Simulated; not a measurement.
The numbers below are computed, except where a source is named.
All-electron atom: Cl4+ in [Ne] 3s2 3p1. Level of theory: Dirac Kohn-Sham, LDA (Slater exchange, Perdew-Wang correlation), spin-unpolarised, spherical densities, finite nucleus; open shells fill j = l - 1/2 first; Fermi nuclear charge, rms radius 3.3654 fm (a radial shooting solver on a logarithmic mesh with Libxc functionals).

Radial electron density D(r) = 4 pi r^2 rho(r):

r (bohr)  D(r) (e/bohr)
0.008505          2.262
0.009589          2.767
0.01073           3.325
0.01209           4.028
0.01363           4.851
0.01525           5.736
0.0172            6.814
0.01939           8.029
0.02169           9.279
0.02445           10.73
0.02757           12.25
0.03083           13.71
0.03477           15.25
0.0392            16.69
0.04384           17.87
0.04943           18.85
0.05574           19.47
0.06234           19.64
0.07029           19.37
0.07925           18.63
0.08864           17.61
0.09995           16.29
0.1127            14.96
0.126             13.92
0.1421            13.25
0.1602            13.21
0.1792            13.78
0.2021            14.96
0.2278            16.47
0.2548            17.86
0.2873            18.91
0.324             19.16
0.3624            18.46
0.4086            16.72
0.4606            14.15
0.5152            11.37
0.5809            8.445
0.655             5.988
0.7326            4.356
0.826             3.357
0.9314            2.967
1.042             2.900
1.175             2.865
1.324             2.671
1.481             2.293
1.67              1.741
1.883             1.163
2.106            0.7031
2.375            0.3546
2.677            0.1518
2.995           0.05851
3.377           0.01745
3.807          0.004207
4.258         0.0009025
4.801         0.0001352

D(r) has 2 maxima, at r = 0.0618, 0.314 bohr, and minima at 0.153 bohr, inside which lie 2.19 electrons.

The run behind this needed 0.05 s (wall time) on one thread (processor not recorded).
